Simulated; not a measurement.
Species: Ca3+. Configuration: [He] 2s2 2p5.75 3s2 3p5 4s0.25 (fractional occupations, a model configuration). Calculated with a radial shooting solver on a logarithmic mesh with Libxc functionals: Dirac Kohn-Sham, LDA (Slater exchange, Perdew-Wang correlation), spin-unpolarised, spherical densities, finite nucleus; open shells are shared between the two j in proportion to 2j + 1; Fermi nuclear charge, rms radius 3.4776 fm.

Normalised radial functions P(r) = r R(r) (large component), r in bohr:

r,3d3/2,3d5/2,4s1/2
0.00323,0.0000,0.0000,0.0255
0.004207,0.0000,0.0000,0.0325
0.005434,0.0000,0.0000,0.0408
0.007075,0.0000,0.0000,0.0512
0.00914,0.0000,0.0000,0.0632
0.0119,0.0001,0.0001,0.0773
0.01537,0.0002,0.0002,0.0924
0.02002,0.0004,0.0003,0.1083
0.02586,0.0007,0.0007,0.1220
0.0334,0.0015,0.0014,0.1311
0.04349,0.0030,0.0030,0.1309
0.05618,0.0060,0.0059,0.1157
0.07316,0.0120,0.0118,0.0788
0.0945,0.0228,0.0226,0.0189
0.1231,0.0429,0.0425,-0.0647
0.159,0.0763,0.0758,-0.1526
0.207,0.1322,0.1315,-0.2212
0.2674,0.2142,0.2133,-0.2288
0.3454,0.3277,0.3266,-0.1475
0.4497,0.4740,0.4727,0.0290
0.5809,0.6272,0.6259,0.2356
0.7564,0.7639,0.7629,0.3750
0.9771,0.8340,0.8335,0.3294
1.272,0.8070,0.8070,0.0612
1.644,0.6800,0.6804,-0.3164
2.14,0.4782,0.4790,-0.6264
2.765,0.2745,0.2752,-0.6881
3.571,0.1201,0.1205,-0.5134
4.65,0.0351,0.0352,-0.2497
6.007,0.0065,0.0066,-0.0769
7.822,0.0006,0.0006,-0.0125

3d3/2 (empty): eigenvalue -33.497 eV, 0 radial nodes, <r> = 1.38 bohr, 90 % of the charge inside 2.26 bohr. 3d5/2 (empty): eigenvalue -33.458 eV, 0 radial nodes, <r> = 1.39 bohr, 90 % of the charge inside 2.26 bohr. 4s1/2: eigenvalue -25.066 eV, 3 radial nodes at r = 0.101, 0.433, 1.33 bohr, <r> = 2.80 bohr, 90 % of the charge inside 4.03 bohr.

Cost: the run behind this took 0.06 s (wall time) on one thread (processor not recorded).
